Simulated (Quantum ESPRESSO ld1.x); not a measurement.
At I, 85 electrons, occupied as [Hg] 6p3 5f2 (not the ground configuration).

Calculated with ld1.x of Quantum ESPRESSO 7.5: Dirac Kohn-Sham, rPW86 exchange with PBE correlation, spin-unpolarised, spherical densities, point nucleus; open shells fill j = l - 1/2 first.

Energy parts (eV):
part                    energy
total                  -623962
kinetic                 737095
electron-nucleus      -1587010
Hartree                 237343
exchange-correlation    -11390

Orbitals (lengths in bohr, moments of r in powers of bohr):
orbital,occ.,eigenvalue (eV),<r^4>,small-component weight
1s1/2,2,-95796.1,2.946e-07,1.06e-01
2s1/2,2,-17356.6,0.00004158,2.47e-02
2p1/2,2,-16685.7,0.00002433,2.48e-02
2p3/2,4,-14083.9,0.00004101,2.15e-02
3s1/2,2,-4243.38,0.001491,8.36e-03
3p1/2,2,-3940.50,0.001285,8.30e-03
3p3/2,4,-3353.87,0.001884,7.36e-03
3d3/2,4,-2863.21,0.001222,7.24e-03
3d5/2,6,-2740.01,0.001368,7.00e-03
4s1/2,2,-1008.98,0.03184,2.92e-03
4p1/2,2,-876.088,0.03326,2.82e-03
4p3/2,4,-729.862,0.04759,2.46e-03
4d3/2,4,-515.199,0.05327,2.26e-03
4d5/2,6,-487.949,0.05912,2.17e-03
4f5/2,6,-208.699,0.07884,1.81e-03
4f7/2,8,-202.214,0.08328,1.78e-03
5s1/2,2,-197.145,0.6934,8.31e-04
5p1/2,2,-149.858,0.8988,7.42e-04
5p3/2,4,-120.266,1.329,6.27e-04
5d3/2,4,-53.1318,3.086,4.41e-04
5d5/2,6,-49.2313,3.530,4.15e-04
5f5/2,2,-0.5740,22150,5.02e-06
5f7/2,0,-0.5708,22460,4.83e-06
6s1/2,2,-29.7808,24.21,1.59e-04
6p1/2,2,-18.6890,46.56,1.15e-04
6p3/2,1,-15.1044,72.62,9.19e-05
6d3/2,0,-4.0978,651.1,3.36e-05
6d5/2,0,-3.8839,749.3,3.15e-05
7s1/2,0,-5.4065,1005,2.80e-05

The highest occupied level is 5f5/2 at -0.574 eV. The configuration is held as typed, so some empty levels lie below it. Summed over all electrons, <r^2> = 282.1 bohr^2, which gives a Langevin (diamagnetic) susceptibility term of -223 x 10^-6 cm^3/mol.

Cost: the run behind this took 2.5 s of wall time on one thread (processor not recorded).
